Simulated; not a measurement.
Reactions of BrFGaHO, SMILES `[OH][Ga]([F])[Br]`.

Program: an electronic-structure code. Geometries: PBE0-D4/def2-TZVP. ΔE: electronic, gas phase. CBS: MP2 limit from def2 TZ/QZ plus the TZ coupled-cluster correction, frozen cores. This one scheme is used for every species, atoms too. Functionals use def2-TZVPP. No spin–orbit coupling; open shells (•) take unrestricted orbitals. Spin–orbit coupling would lower the free atoms: a little for F. Elements past krypton have def2 core potentials. For Br, Ga, In outer-core shells are correlated without core-valence functions, so the limit isn't a true one: a few kJ/mol of doubt a bond, and 10 to 20 or more in all where bonds break to atoms. Scalar relativity is left out up to krypton. Each species was taken in one conformer, which may not be the lowest.

| reaction | CCSD(T)/CBS(def2) (eV) |
| --- | --- |
| `[OH][Ga]([F])[Br]` + `ClBBr` → `[OH][Ga]([Cl])[Br]` + `FBBr` | -0.92 |
| `[OH][Ga]([F])[Br]` + CH₃OH → `C[O][Ga]([OH])[Br]` + H–F | 0.18 |
| `[OH][Ga]([F])[Br]` + `C[CH2][In]([SH])[N](C)C` → `C[N](C)[Ga]([F])[Br]` + `C[CH2][In]([OH])[SH]` | -0.22 |
| `[OH][Ga]([F])[Br]` + HCl → `[OH][Ga]([Cl])[Br]` + H–F | ? |
| `[OH][Ga]([F])[Br]` → F• + `[OH][Ga][Br]`• | ? |
| `[OH][Ga]([F])[Br]` + `[SiH3]OBS` → `[OH][Ga]([Br])[O][SiH3]` + `FBS` | -0.05 |
| `[OH][Ga]([F])[Br]` + `[OH][In]([Br])[Br]` → `[OH][Ga]([OH])[F]` + `[Br][In]([Br])[Br]` | -0.38 |
| `[OH][Ga]([F])[Br]` + `[F][GaH][Cl]` → `[OH][Ga]([F])[F]` + `[Cl][GaH][Br]` | ? |
| `[OH][Ga]([F])[Br]` + HBr → `[F][Ga]([Br])[Br]` + H₂O | -0.71 |
| `[OH][Ga]([F])[Br]` + HCl → `[OH][Ga]([F])[Cl]` + HBr | 0.13 |

Problem. Fill in the missing values. (An estimate is asked.)

Solution. The calculation gave: `[OH][Ga]([F])[Br]` + HCl → `[OH][Ga]([Cl])[Br]` + H–F: -0.41 eV; `[OH][Ga]([F])[Br]` → F• + `[OH][Ga][Br]`•: +5.60 eV; `[OH][Ga]([F])[Br]` + `[F][GaH][Cl]` → `[OH][Ga]([F])[F]` + `[Cl][GaH][Br]`: +0.07 eV.

Largest T1 diagnostic: 0.015, for `[OH][Ga]([F])[F]`.

Wall-clock times of runs on species here (2 to 19 atoms): PBE0-D4/def2-TZVPP single point (25 runs), 0.15 to 13 s each on 2 to 4 threads, plus one NVIDIA H100 GPU for 3 of the runs; PBE0-D4/def2-TZVP vibrational analysis (23 runs), 0.8 s to 9.2 min each on 2 to 4 threads, plus one NVIDIA H100 GPU for 3 of the runs. They ran on various AMD EPYC, Arm Neoverse and Intel Xeon processors (where recorded). Some hosts and some GPUs were shared, so the times are rough. The program was a development build.
